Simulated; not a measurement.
`C[SiH2][GaH][Br]` + H₂O → `O[SiH2][GaH][Br]` + CH₄ at 500 K and 1 bar (formal hydrolysis of the Si–C bond).

Gas-phase electronic energies from the program, PBE0-D4/def2-TZVP geometries. CCSD(T)/CBS is the MP2 limit (def2-TZVPP, def2-QZVPP) plus CCSD(T) − MP2 in def2-TZVPP, frozen cores. This one scheme is used for every species. For Br, Ga outer-core shells are correlated without core-valence functions, which leaves a few kJ/mol of doubt a bond. Scalar relativity is left out up to krypton. One conformer a species, not always the lowest.

```json
{"species": "`C[SiH2][GaH][Br]`", "CCSD(T)/CBS energy (Eh)": "-4828.06334", "H − E (kJ/mol)": "211.5", "S (J/(mol·K))": "461.9"}
{"species": "H₂O", "CCSD(T)/CBS energy (Eh)": "-76.37941", "H − E (kJ/mol)": "73.2", "S (J/(mol·K))": "206.3"}
{"species": "`O[SiH2][GaH][Br]`", "CCSD(T)/CBS energy (Eh)": "-4864.01112", "H − E (kJ/mol)": "148.7", "S (J/(mol·K))": "443.0"}
{"species": "CH₄", "CCSD(T)/CBS energy (Eh)": "-40.46206", "H − E (kJ/mol)": "135.6", "S (J/(mol·K))": "206.8"}
```

H − E and S are ideal-gas, rigid-rotor, harmonic terms from PBE0-D4/def2-TZVP, for one conformer and one mirror image of each species. 1 Eh = 2625.50 kJ/mol, R = 8.31446 J/(mol·K).

**Question.** By hand: ΔE, ΔH, ΔS and ΔG.

**Answer.** ΔE = (-4864.01112) + (-40.46206) − (-4828.06334) − (-76.37941) = -0.03043 Eh = -79.9 kJ/mol. Δ(H − E) = 148.7 + 135.6 − 211.5 − 73.2 = -0.4, so ΔH = -80.3 kJ/mol. ΔS = 443.0 + 206.8 − 461.9 − 206.3 = -18.4 J/(mol·K). ΔG = -80.3 − 500 × (-18.4)/1000 = -71.1 kJ/mol.

**Question.** By hand: the equilibrium constant, and the temperature at which ΔG would vanish if ΔH and ΔS stayed fixed.

**Answer.** log₁₀ K = −ΔG/(RT ln 10) = 7.4. ΔG = 0 at ΔH/ΔS = 4364 K, far beyond where these terms or the molecules hold.

ΔH outweighs TΔS. A doubt of 5 kJ/mol in ΔE shifts log₁₀ K by 0.5 here. Other conformers and mirror images would add mixing entropy, several J/(mol·K) or more a flexible species. Modes under 60 cm⁻¹, often nearly free rotors, make the harmonic entropy too high. These are equilibria of isolated gas molecules and say nothing of rates. Largest T1 diagnostic: 0.011 (customary marks: 0.02 for closed shells, 0.045 for open ones).

Wall times of runs on species here (3 to 10 atoms): PBE0-D4/def2-TZVPP single point (4 runs), 0.2 to 3.9 s each on 2 to 4 threads; CCSD(T)/def2-QZVPP single point (2 runs), 1.4 to 4.8 s each on 2 threads; MP2/def2-QZVPP single point (2 runs), 10 to 24 s each on 4 threads; PBE0-D4/def2-TZVP relaxation (4 runs), 0.8 s to 1.7 min each on 2 to 4 threads; PBE0-D4/def2-TZVP vibrational analysis (4 runs), 0.8 s to 3.1 min each on 2 to 4 threads; CCSD(T)/def2-TZVPP single point (4 runs), 0.3 s to 3.4 min each on 2 to 4 threads. They ran on AMD EPYC 7B13 or AMD EPYC 9R45 (where recorded). Some hosts were shared, so the times are rough. The program was a development build.
